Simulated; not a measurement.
All-electron atom: Rh3+ in [Kr] 4d6. Method: Dirac Kohn-Sham, PBE, spin-unpolarised, spherical densities, finite nucleus; open shells are shared between the two j in proportion to 2j + 1; Fermi nuclear charge, rms radius 4.4945 fm; computed with a radial shooting solver on a logarithmic mesh with Libxc functionals.

Unscreened Slater integrals over Kohn-Sham orbitals (hartree). Large and small components are both included.

integral,value
"F0(4d5/2,4d5/2)",0.65881
"F2(4d5/2,4d5/2)",0.33170
"F4(4d5/2,4d5/2)",0.21768
"F0(4d5/2,4d3/2)",0.66187
"F2(4d5/2,4d3/2)",0.33319
"G2(4d5/2,4d3/2)",0.33304
"G4(4d5/2,4d3/2)",0.21859
"F0(4d5/2,4p3/2)",0.73275
"F2(4d5/2,4p3/2)",0.36404
"G1(4d5/2,4p3/2)",0.45805
"G3(4d5/2,4p3/2)",0.28061
"F0(4d5/2,4p1/2)",0.73996
"G3(4d5/2,4p1/2)",0.27807
"F0(4d3/2,4d3/2)",0.66499
"F2(4d3/2,4d3/2)",0.33475
"F0(4d3/2,4p3/2)",0.73703
"F2(4d3/2,4p3/2)",0.36719
"G1(4d3/2,4p3/2)",0.46300
"G3(4d3/2,4p3/2)",0.28373
"F0(4d3/2,4p1/2)",0.74439
"G1(4d3/2,4p1/2)",0.45999
"F0(4p3/2,4p3/2)",0.83820
"F2(4p3/2,4p3/2)",0.44070
"F0(4p3/2,4p1/2)",0.84930
"G2(4p3/2,4p1/2)",0.44540
"F0(4p1/2,4p1/2)",0.86099

The calculation behind this needed 0.14 s on one thread (processor not recorded).
